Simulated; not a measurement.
Values are calculated unless marked as measured or tabulated.
All-electron atom: Cf in [Rn] 5f10 7p2 (not the ground configuration).

Level of theory: scalar-relativistic Kohn-Sham, r2SCAN, spin-polarised, spherical densities, finite nucleus; open shells are filled with parallel spins first (spin-orbit coupling, left out, can overturn this in heavy ions); meta-GGA in the generalised Kohn-Sham scheme; Fermi nuclear charge, rms radius 5.84 fm (estimated from 0.836 A^(1/3) + 0.57 fm) (a radial shooting solver on a logarithmic mesh with Libxc functionals).

Energy parts (Ry):
part                        energy
total                  -65833.4663
kinetic                 79585.5751
electron-nucleus      -168627.8264
Hartree                 24269.0445
exchange-correlation    -1060.2595

Orbitals (lengths in bohr, moments of r in powers of bohr; <r^-3> diverges for s and p1/2; r(max) is where P^2 peaks):
orbital  occ.  eigenvalue (Ry)  <r^-3>    r(max)      <r>       <r^4>
1s up       1        -9969.011       -  0.007210  0.01240   1.390e-07
1s down     1        -9969.010       -  0.007210  0.01240   1.390e-07
2s up       1        -1913.621       -   0.04368  0.05198  0.00001841
2s down     1        -1913.621       -   0.04368  0.05198  0.00001841
2p up       3        -1552.209   62490   0.03806  0.04935  0.00001796
2p down     3        -1552.209   62490   0.03806  0.04935  0.00001796
3s up       1        -494.1521       -    0.1241   0.1342   0.0006462
3s down     1        -494.0975       -    0.1241   0.1342   0.0006461
3p up       3        -394.9929   15570    0.1285   0.1400   0.0008124
3p down     3        -394.9349   15570    0.1285   0.1400   0.0008123
3d up       5        -316.8927    1622    0.1055   0.1279   0.0006346
3d down     5        -316.8483    1622    0.1055   0.1279   0.0006345
4s up       1        -131.2136       -    0.2757   0.2888     0.01262
4s down     1        -131.1886       -    0.2757   0.2888     0.01262
4p up       3        -98.80758    4238    0.2975   0.3136     0.01809
4p down     3        -98.79242    4235    0.2975   0.3136     0.01809
4d up       5        -68.91525   407.8    0.3001   0.3245     0.02238
4d down     5        -68.89564   407.6    0.3002   0.3245     0.02236
4f up       7        -38.35965   93.27    0.2581   0.3157     0.02345
4f down     7        -38.31530   93.23    0.2582   0.3157     0.02339
5s up       1        -30.16371       -    0.5653   0.5921      0.2140
5s down     1        -30.01476       -    0.5644   0.5907      0.2121
5p up       3        -19.93387    1054    0.6307   0.6690      0.3584
5p down     3        -19.72743    1064    0.6294   0.6673      0.3552
5d up       5         -9.81412   85.20    0.7043   0.7746      0.6996
5d down     5         -9.56726   85.98    0.7025   0.7732      0.6984
5f up       7         -0.62613   9.829    0.8690    1.170       6.864
5f down     3         -0.39937   9.493    0.8704    1.213       9.078
6s up       1         -4.54090       -     1.190    1.303       5.194
6s down     1         -4.34770       -     1.195    1.317       5.470
6p up       3         -2.12458   162.5     1.440    1.635       13.82
6p down     3         -2.00273   154.0     1.453    1.660       14.65
6d up       0         -0.22783   3.958     2.204    3.273       365.4
6d down     0         -0.15098   3.902     2.204    3.239       339.6
7s up       0         -0.44850       -     3.252    3.888       457.5
7s down     0         -0.33986       -     3.242    3.751       383.7
7p up       2         -0.18929   9.042     4.685    5.408        1641

The highest occupied level is 7p up at -2.575 eV. The configuration is held as typed, so some empty levels lie below it. The density falls to 0.001 e/bohr^3 at r = 5.70 bohr. The spin density at the nucleus is -4.7 e/bohr^3 (1s -0.3, 2s -1.2, 3s -26.4, 4s 34.7, 5s -100.9, 6s 89.4). Summed over all electrons, <r^2> = 120.1 bohr^2, which gives a Langevin (diamagnetic) susceptibility term of -95.1 x 10^-6 cm^3/mol. The electron density at the nucleus is 1.149e+07 e/bohr^3 (large components only). Spin moment in Bohr magnetons: 6.

Time and hardware: the calculation behind this needed 0.28 s of wall time on one thread (processor not recorded).
